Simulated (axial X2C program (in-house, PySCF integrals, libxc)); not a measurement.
## McO⁻: from the spin-free to the two-component result

Calculated with an axial X2C code built on PySCF integrals. Spin-free means the one-electron spin-free X2C Hamiltonian; two-component (2c) means X2C with spin–orbit coupling and atomic mean-field two-electron Coulomb and Gaunt terms, so the difference of the two also holds small scalar two-electron terms. Basis: Mc dyall-acv3z [15s17p12d9f1g], O dyall-av3z [7s6p3d2f] (cores contracted in-house); Gaussian nuclei, density fitting, unrestricted open shells. Masses: Mc 290 u (mass number), O 15.995 u.

Spin-free state: M_S = 1, Λ = 0 (beyond evenly filled blocks: π+α, π-α); fragments Mc + O-.

```csv
level,Re (Å),ωe (cm⁻¹),De (eV),μ (D)
PBE0,2.081,618.6,3.089,-4.92
BP86,2.123,568.0,3.695,-4.38
```

Dipoles are positive if O is the positive end and refer to the centre of mass.

Two-component determinant lowest at the distance of the search:

Ω = 0 (closed shell); fragments Mc + O-.

```csv
level,Re (Å),ωe (cm⁻¹),De (eV),μ (D)
PBE0,2.199,482.8,1.812,-7.87
BP86,2.249,439.0,2.446,-7.24
```

Task: From the two tables, how do the constants change at the PBE0 level (2c against spin-free)?

Result: At the PBE0 level Re rises by 0.118 Å and ωe falls by 135.8 cm⁻¹; De is not compared, since the atomic limits differ or miss part of their spin–orbit lowering.

One determinant describes the state; a PBE0 search over occupations chose it and may have missed a lower one. The closed shell is kept restricted, so the energy runs too high when the bond is stretched far. Dissociation energies refer to the lowest single-determinant-based atoms at the same level and basis. A 2c atom that is not at its ground J level misses part of its spin–orbit lowering, and De is too large by that part (0.04 eV or less for light atoms). This holds for PBE0, BP86. PBE0 can misorder states that lie within some tenths of an eV, so this need not be the ground state of the molecule. The nearest other spin-free determinant of the search, M_S = 0, Λ = 2, lies 0.56 eV up at the distance of the search. Without a current term, density functionals place determinants with orbital angular momentum somewhat too high. The 2c closed shell (π1/2)² is the Ω = 0⁺ component of the spin-free π² triplet, mixed with the ¹Σ⁺ state; no single spin-free determinant represents it. The highest occupied level of some functionals is positive through self-interaction error; at Hartree–Fock it is bound.

Time and hardware: 4 timed runs behind this (inputs of 2 atoms) needed 5.5 to 24 s of wall time each, on one thread of Arm Neoverse V2. The hosts were shared with other jobs.
